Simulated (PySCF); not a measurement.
# Shifts of the heteroatoms

Structure with atom numbers: `[SiH3:1][NH:2][SiH2:3][c:4]1[cH:5][cH:6][cH:7][cH:8][cH:9]1` (H(Xn): hydrogen on atom n).

- geometry: PBE0-D3(BJ)/def2-SVP
- PBE0/pcSseg-1 with gauge-including orbitals
- code: PySCF 2.14.0 with density-fitted response routines
- averaged over atoms made equivalent by symmetry, fast rotation or ring inversion, no solvent, non-relativistic, one conformer

Task: Where does 29Si resonate?

Result: 
| atoms | environment | σ (ppm) | δ (ppm) |
| --- | --- | --- | --- |
| Si3 | silicon bonded to C, N, 2 H | 379.4 | -36.4 |
| Si1 | silicon bonded to N, 3 H | 400.4 | -53.9 |

Shieldings were converted by a linear fit to measured shifts: 29Si (scatter 9.7 ppm rms, 23.4 ppm with the 5 outliers that the fit left out vs TMS, solution or neat liquid). A few per cent of atoms miss by over 2 rms, more outside the fitted compound classes.

On a 600 MHz spectrometer 29Si resonates near 119.2 MHz, so 1 ppm is 119.2 Hz.

Task: What are the 15N shifts?

Result: 
```
atoms                 environment  σ (ppm)  δ (ppm)
   N2  nitrogen bonded to 2 Si, H    259.6   -388.1
```

Shieldings were converted by a linear fit to measured shifts: 15N (scatter 7.2 ppm rms vs CH3NO2, solution or neat liquid). A few per cent of atoms miss by over 2 rms, more outside the fitted compound classes.

On a 300 MHz spectrometer 15N resonates near 30.4 MHz, so 1 ppm is 30.4 Hz.

The PBE0/pcSseg-1 NMR shielding run behind this (20 atoms in its input) took 55 s (wall time) on one thread of Arm Neoverse V1, with a peak memory of 1 GiB. The host was shared with other jobs, which can slow a run.
